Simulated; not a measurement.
Results of a calculation; reference values are marked as such.
All-electron atom: U12+ in [Hg].

Level of theory: scalar-relativistic Kohn-Sham, LDA (Slater exchange, VWN5 correlation), spin-unpolarised, spherical densities, finite nucleus; Fermi nuclear charge, rms radius 5.8571 fm (a radial shooting solver on a logarithmic mesh with Libxc functionals).

Energy parts (hartree):
part                       energy
total                 -27912.5319
kinetic                32775.3872
electron-nucleus      -70079.1874
Hartree                 9842.4226
exchange-correlation    -451.1543

Orbitals (lengths in bohr, moments of r in powers of bohr; <r^-3> diverges for s and p1/2; r(max) is where P^2 peaks; r(90%) holds 90 % of the orbital's charge):
1s: occ. 2; eigenvalue (hartree) -4263.684; r(max) 0.008138; r(90%) 0.0253; <r^4> 1.965e-07
2s: occ. 2; eigenvalue (hartree) -802.9175; r(max) 0.04835; r(90%) 0.0896; <r^4> 0.00002690
2p: occ. 6; eigenvalue (hartree) -669.0389; r(max) 0.04128; r(90%) 0.0874; <r^-3> 47450; <r^4> 0.00002443
3s: occ. 2; eigenvalue (hartree) -207.8324; r(max) 0.1368; r(90%) 0.217; <r^4> 0.0009491
3p: occ. 6; eigenvalue (hartree) -170.6438; r(max) 0.1395; r(90%) 0.228; <r^-3> 11510; <r^4> 0.001129
3d: occ. 10; eigenvalue (hartree) -138.1963; r(max) 0.1140; r(90%) 0.214; <r^-3> 1280; <r^4> 0.0008713
4s: occ. 2; eigenvalue (hartree) -57.95324; r(max) 0.3046; r(90%) 0.458; <r^4> 0.01917
4p: occ. 6; eigenvalue (hartree) -45.78553; r(max) 0.3254; r(90%) 0.498; <r^-3> 3031; <r^4> 0.02657
4d: occ. 10; eigenvalue (hartree) -33.49579; r(max) 0.3284; r(90%) 0.529; <r^-3> 307.5; <r^4> 0.03333
4f: occ. 14; eigenvalue (hartree) -20.46886; r(max) 0.2848; r(90%) 0.548; <r^-3> 68.79; <r^4> 0.03812
5s: occ. 2; eigenvalue (hartree) -18.00250; r(max) 0.6311; r(90%) 0.934; <r^4> 0.3348
5p: occ. 6; eigenvalue (hartree) -14.17382; r(max) 0.6997; r(90%) 1.05; <r^-3> 741.0; <r^4> 0.5345
5d: occ. 10; eigenvalue (hartree) -10.09224; r(max) 0.7859; r(90%) 1.23; <r^-3> 63.86; <r^4> 0.9759
6s: occ. 2; eigenvalue (hartree) -7.58522; r(max) 1.264; r(90%) 1.81; <r^4> 4.740
6p: occ. 0; eigenvalue (hartree) -6.33760; r(max) 1.429; r(90%) 2.04; <r^-3> 207.1; <r^4> 7.653
5f: occ. 0; eigenvalue (hartree) -6.18592; r(max) 0.9557; r(90%) 1.60; <r^-3> 9.517; <r^4> 2.718
6d: occ. 0; eigenvalue (hartree) -4.92157; r(max) 1.679; r(90%) 2.39; <r^-3> 18.59; <r^4> 14.55
7s: occ. 0; eigenvalue (hartree) -4.21242; r(max) 2.254; r(90%) 3.03; <r^4> 38.52

The highest occupied level is 6s at -206.40 eV. The density falls to 0.001 e/bohr^3 at r = 2.40 bohr. The electron density at the nucleus is 6.737e+06 e/bohr^3 (large components only). Summed over all electrons, <r^2> = 21.64 bohr^2, which gives a Langevin (diamagnetic) susceptibility term of -17.1 x 10^-6 cm^3/mol.

Cost: the calculation behind this took 5 s of wall time on one thread (processor not recorded).
